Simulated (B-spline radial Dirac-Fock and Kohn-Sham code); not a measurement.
# Relativistic shifts of the levels of Md³⁸⁺

System: mendelevium as Md³⁸⁺ in the configuration [Kr] 4d10 4f14 5s2 5p1.

Both columns are ΔSCF binding energies of the configuration average from an atomic code on a B-spline grid: non-relativistic Hartree-Fock with a point nucleus, and Dirac-Fock with a finite nucleus and the Coulomb interaction alone, averaged over the two j levels with weights 2j+1.

```csv
shell,Hartree-Fock (eV),Dirac-Fock (eV),shift (eV),shift (%)
1s,123919.6,147899.4,+23979.77,+19.35
2s,23115.0,29880.2,+6765.24,+29.27
2p,22448.1,24819.6,+2371.55,+10.56
3s,6988.8,8778.2,+1789.33,+25.60
3p,6657.6,7362.5,+704.89,+10.59
3d,6048.3,6037.6,-10.70,-0.18
4s,2752.0,3282.9,+530.88,+19.29
4p,2591.1,2802.2,+211.12,+8.15
4d,2295.5,2301.4,+5.93,+0.26
4f,1886.4,1845.2,-41.20,-2.18
5s,1398.6,1583.4,+184.75,+13.21
5p,1333.3,1408.5,+75.25,+5.64
```

Relativity binds 1s, 2s, 2p, 3s, 3p, 4s, 4p, 4d, 5s, 5p more strongly, among those listed most of all 2s in relative terms, and 3d, 4f more weakly, because the contracted s and p shells screen the nucleus better.

Values without a named source are computed, but for edge energies of neutral atoms, which are taken from tables.
